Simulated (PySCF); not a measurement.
**Radial density of Fm⁺ (fermium, charge +1)**

r2SCAN, [Rn] 5f11 7s2, one real determinant (an excited configuration). Calculation: PySCF 2.14, in cc-pVDZ-X2C (9s8p6d4f1g, 100 functions); the spin-free X2C one-electron Hamiltonian (Gaussian nucleus).

| r (bohr) | 4πr²ρ (e/bohr) | 4πr²(ρα − ρβ) |
| --- | --- | --- |
| 0.0111 | 137.6 | 0.0010 |
| 0.0187 | 136.9 | 0.0025 |
| 0.0314 | 196.1 | 0.0033 |
| 0.0529 | 171.7 | 0.0090 |
| 0.0889 | 184.7 | 0.1314 |
| 0.150 | 147.1 | 0.6766 |
| 0.252 | 147.3 | 0.7406 |
| 0.423 | 62.54 | 0.2022 |
| 0.712 | 45.91 | 3.1679 |
| 1.20 | 18.38 | 2.1714 |
| 2.01 | 4.277 | 0.2674 |
| 3.39 | 0.8577 | 0.0016 |
| 5.70 | 0.1086 | -0.0026 |
| 9.59 | 7.113e-05 | 0.0000 |

Densities and radii are taken from the X2C orbitals without a picture-change correction, which distorts them close to the nucleus.

⟨L²⟩ = 34.01 against 42 for a pure I term, so this real determinant mixes terms. Spin-orbit coupling, absent here, splits the open shell strongly.

Where is the radial spin density 4πr²(ρα − ρβ) most negative, and why is it negative at all?

Around r = 5.70 bohr, down to -0.0026 e/bohr: exchange with the open shell polarises the paired shells in an unrestricted calculation.
